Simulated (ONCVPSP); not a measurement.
**Pseudopotential generation for americium (Am): ONCV, PBE, fully relativistic.**

* Element: americium
* Generator: ONCVPSP 4.0.1
* Type: optimised norm-conserving Vanderbilt (ONCV)
* Functional: PBE
* Relativity: fully relativistic
* Frozen core: [Xe] 4f14 5d10
* Valence charge: 17
* Reference configuration: 5f6 6s2 6p6 6d1 7s2
* Partial waves: 6s+7s: rc 2.50 bohr, ncon 3, nbas 6, qcut 4.4 1/bohr, 2 projectors; 6p: rc 1.85 bohr, ncon 4, nbas 8, qcut 4.6 1/bohr, 2 projectors, debl 1.1 Ha; 6d: rc 4.00 bohr, ncon 4, nbas 9, qcut 4.5 1/bohr, 2 projectors, debl 0.3 Ha; 5f: rc 1.15 bohr, ncon 5, nbas 9, qcut 9.3 1/bohr, 2 projectors, debl 1.6 Ha
* Local potential: polynomial inside 1.15 bohr (lpopt 1, dvloc0 0 Ha)
* Core correction: Teter function, fcfact 1.75, rcfact 1.75

Open shells are filled in proportion to 2j + 1.

Poles of the logarithmic derivatives, all-electron (AE) and pseudo (PS). s: poles at -1.9, 2.3 (AE) and -1.9, 2.2 (PS) Ha. p3/2: poles at 1.0 (AE) and 1.0, 2.0 (PS) Ha. p1/2: poles at -0.1 (AE) and -0.1, 3.7 (PS) Ha. d5/2: poles at 0.1, 1.4, 3.7 (AE) and 0.1, 1.4, 3.7, 4.7 (PS) Ha. d3/2: poles at 0.0, 1.4, 3.6 (AE) and 0.0, 1.4, 3.9 (PS) Ha. f7/2: poles at 3.3 (AE) and 3.3 (PS) Ha. f5/2: poles at 3.1 (AE) and 3.1 (PS) Ha. Test radii: s 2.54, p3/2 1.88, p1/2 1.88, d5/2 4.06, d3/2 4.06, f7/2 1.17, f5/2 1.17 bohr.

- Cutoffs needed: 221 Ha and 254 Ha (the cutoffs (Ha) at which the residual kinetic energy of the hardest occupied pseudo-wave falls to 1 and 0.1 mHa per electron)
- Ghost test: ghosts flagged at negative energy: s at -69.3 eV, d3/2 at -97.1 eV; GHOST(+) flagged for p3/2 at 53.4 eV, p1/2 at 99.0 eV, d5/2 at 122.9 eV; a true bound ghost makes a file unfit for plane-wave use
- Largest excitation error: -52 meV (all-electron minus pseudo) for 5f7 6s2 6p6 6d0 7s2, out of 4 test configurations
- rms error of d²Exc/dni dnj: 6.65 mHa without and 3.07 mHa with the model core

Cost: the ONCVPSP run behind this took 11 s of wall time on one thread (processor not recorded).
